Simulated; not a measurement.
Reactions of CH$_{6}$FNSi, SMILES `NC(F)[SiH3]`.

Gas-phase electronic energies from the program, PBE0-D4/def2-TZVP geometries. CCSD(T)/CBS adds triple-zeta CCSD(T) − MP2 to the extrapolated MP2 energy (def2 sets, frozen cores). This one scheme is used for every species. Double bonds are as drawn, so ΔE can hold a change between cis and trans. Functionals use def2-TZVPP. Elements past krypton have def2 core potentials. For As, Br, Ge, Sn outer-core shells are correlated without core-valence functions, which leaves a few kJ/mol of doubt a bond. Scalar relativity is left out up to krypton. One conformer a species, not always the lowest.

| reaction | CCSD/CBS(def2) (eV) | HF/CBS(def2) (eV) | ωB97M-V (eV) | CCSD(T)/CBS(def2) (eV) |
| --- | --- | --- | --- | --- |
| `NC(F)[SiH3]` + `O[SiH](F)F` → `F[SiH](F)O[SiH3]` + `NCF` | -1.40 | -1.68 | -1.30 | -1.35 |
| `NC(F)[SiH3]` + `B[CH]([GeH3])Br` → `BC([SiH3])Br` + `N[CH](F)[GeH3]` | -0.01 | -0.03 | -0.02 | -0.01 |
| `NC(F)[SiH3]` + `[NH2][Sn][OH]` → `[NH2][Sn][O][SiH3]` + `NCF` | -1.46 | -1.69 | -1.38 | -1.43 |
| `NC(F)[SiH3]` + H₂S → `NC(F)S` + SiH₄ | 0.34 | 0.28 | 0.32 | 0.32 |
| `NC(F)[SiH3]` + `[AsH3]` → `NC([SiH3])[AsH2]` + H–F | -0.32 | 0.03 | -0.16 | -0.36 |
| `NC(F)[SiH3]` + `OBOCF` → `FCOBO[SiH3]` + `NCF` | -1.21 | -1.44 | -1.13 | -1.18 |
| `NC(F)[SiH3]` + `CN[SiH2]Cl` → `CN([SiH3])[SiH2]Cl` + `NCF` | -0.82 | -0.88 | -0.77 | -0.82 |
| `NC(F)[SiH3]` + `C/C(F)=C(/C)Cl` → `NC(F)[SiH2]Cl` + `C/C=C(/C)F` | -1.67 | -1.80 | -1.64 | -1.63 |
| `NC(F)[SiH3]` + `[OH][Sn][OH]` → `[OH][Sn][O][SiH3]` + `NCF` | -1.41 | -1.65 | -1.34 | -1.38 |
| `NC(F)[SiH3]` + `N#CO` → `N#COC(F)[SiH3]` + NH₃ | 0.26 | 0.22 | 0.29 | 0.26 |

Largest T1 diagnostic: 0.018, for `[OH][Sn][OH]`.

Wall-clock times of runs on species here (2 to 13 atoms): PBE0-D4/def2-TZVPP single point (27 runs), 0.15 to 4.2 s each; wB97M-V/def2-TZVPP single point (27 runs), 0.55 to 15 s each; PBE0-D4/def2-TZVP relaxation (27 runs), 0.6 to 60 s each; PBE0-D4/def2-TZVP vibrational analysis (21 runs), 1.2 s to 3.2 min each. They ran on 2 to 4 threads of various AMD EPYC, Arm Neoverse and Intel Xeon processors (where recorded). Some hosts were shared, and the program was a development build.
